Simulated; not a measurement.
Ac IV, configuration [Hg] 6p5.75 5f0.25 (fractional occupations, a model configuration).

Calculated with a radial shooting solver on a logarithmic mesh with Libxc functionals: scalar-relativistic Kohn-Sham, PBE, spin-polarised, spherical densities, finite nucleus; open shells are filled with parallel spins first (spin-orbit coupling, left out, can overturn this in heavy ions); Fermi nuclear charge, rms radius 5.6697 fm.

Energy parts (Ry):
total: -51380.0365
kinetic: 59577.9810
electron-nucleus: -129200.8092
Hartree: 19130.9308
exchange-correlation: -888.1391

Orbitals (lengths in bohr, moments of r in powers of bohr; <r^-3> diverges for s and p1/2; r(90%) holds 90 % of the orbital's charge):
| orbital | occ. | eigenvalue (Ry) | <r^2> | <r^-3> | r(90%) | <r^4> |
|---|---|---|---|---|---|---|
| 1s up | 1 | -7865.196 | 0.0002873 | - | 0.0264 | 2.334e-07 |
| 1s down | 1 | -7865.196 | 0.0002873 | - | 0.0264 | 2.334e-07 |
| 2s up | 1 | -1453.466 | 0.004311 | - | 0.0939 | 0.00003248 |
| 2s down | 1 | -1453.466 | 0.004311 | - | 0.0939 | 0.00003248 |
| 2p up | 3 | -1221.582 | 0.003791 | 41300 | 0.0909 | 0.00002864 |
| 2p down | 3 | -1221.582 | 0.003791 | 41300 | 0.0909 | 0.00002864 |
| 3s up | 1 | -363.6674 | 0.02761 | - | 0.228 | 0.001149 |
| 3s down | 1 | -363.6659 | 0.02761 | - | 0.228 | 0.001149 |
| 3p up | 3 | -298.6875 | 0.02926 | 9889 | 0.238 | 0.001339 |
| 3p down | 3 | -298.6860 | 0.02926 | 9889 | 0.238 | 0.001339 |
| 3d up | 5 | -239.2308 | 0.02431 | 1131 | 0.223 | 0.001031 |
| 3d down | 5 | -239.2295 | 0.02431 | 1131 | 0.223 | 0.001031 |
| 4s up | 1 | -91.55405 | 0.1287 | - | 0.483 | 0.02373 |
| 4s down | 1 | -91.55265 | 0.1287 | - | 0.483 | 0.02373 |
| 4p up | 3 | -70.28797 | 0.1492 | 2550 | 0.524 | 0.03252 |
| 4p down | 3 | -70.28667 | 0.1492 | 2550 | 0.524 | 0.03252 |
| 4d up | 5 | -47.84507 | 0.1639 | 263.8 | 0.559 | 0.04156 |
| 4d down | 5 | -47.84365 | 0.1639 | 263.8 | 0.559 | 0.04155 |
| 4f up | 7 | -23.70028 | 0.1687 | 57.68 | 0.590 | 0.05183 |
| 4f down | 7 | -23.69842 | 0.1687 | 57.69 | 0.590 | 0.05182 |
| 5s up | 1 | -20.87777 | 0.5702 | - | 1.01 | 0.4576 |
| 5s down | 1 | -20.87221 | 0.5701 | - | 1.01 | 0.4573 |
| 5p up | 3 | -14.46129 | 0.7267 | 570.7 | 1.15 | 0.7585 |
| 5p down | 3 | -14.45415 | 0.7263 | 571.0 | 1.15 | 0.7575 |
| 5d up | 5 | -7.47931 | 1.050 | 46.50 | 1.40 | 1.686 |
| 5d down | 5 | -7.46874 | 1.048 | 46.57 | 1.40 | 1.680 |
| 5f up | 0.25 | -1.53662 | 3.536 | 3.526 | 2.76 | 25.23 |
| 5f down | 0 | -1.51706 | 3.546 | 3.538 | 2.77 | 25.49 |
| 6s up | 1 | -4.56464 | 2.820 | - | 2.25 | 11.31 |
| 6s down | 1 | -4.54124 | 2.820 | - | 2.25 | 11.32 |
| 6p up | 3 | -3.03544 | 4.139 | 93.17 | 2.75 | 24.84 |
| 6p down | 2.75 | -3.01174 | 4.149 | 93.02 | 2.75 | 25.00 |

The highest occupied level is 5f up at -20.907 eV. Summed over all electrons, <r^2> = 52.00 bohr^2, which gives a Langevin (diamagnetic) susceptibility term of -41.2 x 10^-6 cm^3/mol. The density falls to 0.001 e/bohr^3 at r = 3.70 bohr.

The calculation behind this took 0.24 s of wall time on one thread (processor not recorded).
